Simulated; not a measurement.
Lr38+, 65 electrons, occupied as [Kr] 4d10 4f14 5s2 5p3 (the NIST ground configuration). Calculated with a radial shooting solver on a logarithmic mesh with Libxc functionals: non-relativistic Kohn-Sham, PBE, spin-polarised, spherical densities, point nucleus; open shells are filled with parallel spins first (spin-orbit coupling, left out, can overturn this in heavy ions); relativity is left out, which matters for an element this heavy.

Normalised radial functions P(r) = r R(r), r in bohr:

```
   r/bohr * 5p down (the largest magnitude, 1.59, reaches the edge; | marks zero)
0.0005558                             *
0.0007237                             *
0.0009349                             *
 0.001217                             *
 0.001572                             *
 0.002048                             *
 0.002645                             *
 0.003444                             |*
 0.004449                             |*
 0.005793                             |*
 0.007483                             | *
 0.009744                             |  *
  0.01259                             |    *
  0.01639                             |     *
  0.02117                             |       *
  0.02757                             |        *
  0.03561                             |       *
  0.04637                             |    *
   0.0599                            *|
  0.07799                     *       |
   0.1007                *            |
   0.1312                    *        |
   0.1695                             |   *
   0.2207                             |               *
    0.285                             |              *
   0.3712                          *  |
   0.4794      *                      |
   0.6243  *                          |
   0.8064             *               |
     1.05                        *    |
    1.356                            *|
    1.766                             *
```

5p down (empty): eigenvalue -1346.7 eV, 3 radial nodes at r = 0.0580, 0.158, 0.356 bohr, <r> = 0.575 bohr, 90 % of the charge inside 0.800 bohr.

Timing: the calculation behind this needed 0.19 s of wall time on one thread (processor not recorded).
